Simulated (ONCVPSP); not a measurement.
**Rb (Z = 37): ONCV pseudisation with LDA (Perdew-Wang 92), scalar-relativistic reference atom.**

Rb (Z = 37), optimised norm-conserving Vanderbilt (ONCV), made with ONCVPSP 4.0.1 (LDA (Perdew-Wang 92), scalar-relativistic). Core [Ar] 3d10, reference 4s2 4p6 5s1. Waves: 4s+5s: rc 2.25 bohr, ncon 4, nbas 7, qcut 4.8 1/bohr, 2 projectors; 4p: rc 2.25 bohr, ncon 4, nbas 7, qcut 7.3 1/bohr, 1 projector; d scattering state at 0.06 Ha: rc 1.90 bohr, ncon 5, nbas 9, qcut 5.4 1/bohr, 1 projector. Local part: polynomial inside 1.25 bohr (lpopt 5, dvloc0 2 Ha). Core correction: Teter function, fcfact 4, rcfact 1.7.

All-electron outer shells of the reference configuration (LDA (PZ), scalar-relativistic, ld1.x):

```json
{"shell": "4s", "level (eV)": "-31.97", "outermost node (bohr)": "0.62", "outermost maximum (bohr)": "1.25"}
{"shell": "4p", "level (eV)": "-16.03", "outermost node (bohr)": "0.64", "outermost maximum (bohr)": "1.42"}
{"shell": "5s", "level (eV)": "-2.37", "outermost node (bohr)": "1.79", "outermost maximum (bohr)": "4.22"}
```

(1) Estimate the cutoffs (Ha) at which the residual kinetic energy of the hardest occupied pseudo-wave falls to 1 and 0.1 mHa per electron.

(2) What does a ghost test show?

(3) Tests: 4s2 4p6 5s0; 4s2 4p6 5s0.5; 4s2 4p6 5s0 5p1; 4s1 4p6 5s1. Which has the largest error in its energy relative to the reference configuration, and how large is it?

Results:

(1) 8.3 Ha and 15 Ha.

(2) No bound ghost flagged; no localised positive-energy state flagged.

(3) 4s1 4p6 5s1, with -108 meV (all-electron minus pseudo) on +37.84 eV.

Timing: the ONCVPSP run behind this took 2.9 s of wall time on one thread (processor not recorded).
